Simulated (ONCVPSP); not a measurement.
How hard is this Ni (Z = 28) ONCV potential?

| Quantity | Value |
| --- | --- |
| Element | nickel (Ni) |
| Generator | ONCVPSP 4.0.1 |
| Type | optimised norm-conserving Vanderbilt (ONCV) |
| Functional | PBE |
| Relativity | fully relativistic |
| Frozen core | [Ne] |
| Valence charge | 18 |
| Reference configuration | 3s2 3p6 3d7 (charge +3) |
| Partial waves | 3s: rc 1.20 bohr, ncon 5, nbas 8, qcut 12.4 1/bohr, 2 projectors, debl 1.9 Ha; 3p: rc 1.00 bohr, ncon 4, nbas 7, qcut 13.9 1/bohr, 3 projectors, debl 2.9 Ha; 3d: rc 0.95 bohr, ncon 4, nbas 8, qcut 17 1/bohr, local; f scattering state at 0.36 Ha: rc 1.10 bohr, ncon 5, nbas 8, qcut 9.6 1/bohr, 2 projectors, debl 2.5 Ha |
| Local potential | the d channel |
| Core correction | Teter function, fcfact 3.75, rcfact 1.25 |

Open shells are filled in proportion to 2j + 1.

In the s channel the program set the typed energies aside and used -5.533, 0.250 Ha. In the p channel the program set the typed energies aside and used -4.040, 0.250, 3.150 Ha (j = l + 1/2; the other j can differ).

Problem. For each optimised wave give the share of its norm inside rc, the residual kinetic energy above qcut (Ha) and the cutoffs (Ha) for errors of 10, 1, 0.1 and 0.01 mHa per electron.

Solution.

| wave | norm inside rc | residual KE | 10 mHa | 1 mHa | 0.1 mHa | 0.01 mHa |
| --- | --- | --- | --- | --- | --- | --- |
| 3s | 0.940 | 1.2e-06 | 42.5 | 54.0 | 63.0 | 70.2 |
| s projector 2 | 0.021 | 2.5e-07 | 23.7 | 42.2 | 55.2 | 64.7 |
| 3p j=3/2 | 0.794 | 2.1e-07 | 31.3 | 38.9 | 60.0 | 78.1 |
| p projector 2 j=3/2 | 0.017 | 1.1e-07 | 21.4 | 31.1 | 39.2 | 68.9 |
| p projector 3 j=3/2 | 0.016 | 3.5e-07 | 24.1 | 33.5 | 42.8 | 76.9 |
| 3p j=1/2 | 0.803 | 1.9e-07 | 32.4 | 40.4 | 48.5 | 76.2 |
| p projector 2 j=1/2 | 0.017 | 1.1e-07 | 22.0 | 32.1 | 40.2 | 66.8 |
| p projector 3 j=1/2 | 0.017 | 3.5e-07 | 24.8 | 34.4 | 43.1 | 75.9 |
| 3d j=5/2 | 0.633 | 9.0e-07 | 89.9 | 107.8 | 122.5 | 133.2 |
| 3d j=3/2 | 0.636 | 9.2e-07 | 90.1 | 108.0 | 122.6 | 133.3 |
| f projector 1 j=7/2 | 0.011 | 7.7e-05 | 11.5 | 27.4 | 44.2 | 139.4 |
| f projector 2 j=7/2 | 0.035 | 6.3e-04 | 25.6 | 43.0 | 58.2 | 111.3 |
| f projector 1 j=5/2 | 0.011 | 7.7e-05 | 11.5 | 27.4 | 44.3 | 139.9 |
| f projector 2 j=5/2 | 0.035 | 6.3e-04 | 25.6 | 43.0 | 58.3 | 111.4 |

The occupied waves need 108 Ha and 123 Ha for 1 and 0.1 mHa.

Timing: the ONCVPSP run behind this took 13 s of wall time on one thread (processor not recorded).
